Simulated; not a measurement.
The numbers below are computed, except where a source is named.
The astatine ion At+ inside a hard spherical wall (all orbitals vanish at R), configuration held at [Hg] 6p4 and not refilled when levels cross. Level of theory: scalar-relativistic Kohn-Sham, LDA (Slater exchange, VWN5 correlation), spin-unpolarised, spherical densities, finite nucleus; Fermi nuclear charge, rms radius 5.5391 fm (a radial shooting solver on a logarithmic mesh with Libxc functionals). Eigenvalues in eV, with the zero of energy where the potential of the charges vanishes at infinity; a dash marks a level that is unbound or too diffuse for the functional's potential to be trusted. A positive occupied level is held by the wall or, in an anion where self-interaction has pushed it up, behind a barrier. The pressure on the wall is -dE/dV.

R (bohr)  E (hartree)  kinetic (hartree)    e(5p)    e(5d)    e(6s)    e(6p)  e(7s, empty)  e(6d, empty)  pressure (GPa)
free      -22847.6423          26075.792  -125.95  -48.733  -28.161  -14.698        -5.492        -3.774               0
12        -22847.6423          26075.792  -125.95  -48.733  -28.161  -14.698        -5.478        -3.756        < 0.0001
10        -22847.6423          26075.792  -125.95  -48.732  -28.160  -14.697        -5.404        -3.691        0.000374
8         -22847.6420          26075.797  -125.93  -48.713  -28.143  -14.681        -4.958        -3.388          0.0233
7         -22847.6402          26075.817  -125.86  -48.639  -28.082  -14.617        -4.187        -2.925           0.180
5         -22847.5743          26076.307  -124.50  -47.325  -27.004  -13.351         2.849         0.928            10.8
4         -22847.2679          26078.061  -121.18  -44.176  -24.251   -9.644        17.517         8.670            94.5
2         -22828.2254          26154.492  -70.647    6.171   56.638   96.657        284.79        157.28           28000
1.5       -22772.8447          26341.869    2.669   92.378   240.72   312.08        711.36        403.98          231000

Timing: 9 timed runs behind this needed 0.18 to 0.22 s of wall time each (median 0.2 s), on one thread (processor not recorded).
